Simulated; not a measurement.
Results of a calculation; reference values are marked as such.
All-electron atom: Mn III in [Ar] 3d4.5 4d0.5 (fractional occupations, a model configuration). Level of theory: non-relativistic Kohn-Sham, LDA (Slater exchange, Perdew-Zunger correlation), spin-polarised, spherical densities, point nucleus; open shells are filled with parallel spins first (a radial shooting solver on a logarithmic mesh with Libxc functionals).

Unscreened Slater integrals over Kohn-Sham orbitals (cm^-1). They are taken over the spin-up orbitals.

F0(4d,4d): 45663
F2(4d,4d): 24013
F4(4d,4d): 16054
F0(4d,3d): 61088
F2(4d,3d): 10279
F4(4d,3d): 4494.7
G0(4d,3d): 4457.1
G2(4d,3d): 4369.5
G4(4d,3d): 3133.2
F0(4d,3p): 61946
F2(4d,3p): 8819.5
G1(4d,3p): 4656.1
G3(4d,3p): 3348.7
F0(4d,3s): 62201
G2(4d,3s): 4088.1
F0(3d,3d): 188020
F2(3d,3d): 87125
F4(3d,3d): 54222
F0(3d,3p): 202350
F2(3d,3p): 95692
G1(3d,3p): 118710
G3(3d,3p): 71899
F0(3d,3s): 206510
G2(3d,3s): 90022
F0(3p,3p): 220520
F2(3p,3p): 110290
F0(3p,3s): 225330
G1(3p,3s): 149300
F0(3s,3s): 230580

Derived for the open shells (J is the average intra-shell exchange parameter used in DFT+U). 3d: Racah B = F2/49 - 5 F4/441 = 1163 cm^-1, C = 35 F4/441 = 4303 cm^-1, C/B = 3.70, F4/F2 = 0.622, J = (F2 + F4)/14 = 10100 cm^-1. 4d: Racah B = F2/49 - 5 F4/441 = 308.0 cm^-1, C = 35 F4/441 = 1274 cm^-1, C/B = 4.14, F4/F2 = 0.669, J = (F2 + F4)/14 = 2862 cm^-1.

The calculation behind this took 0.1 s of wall time on one thread (processor not recorded).
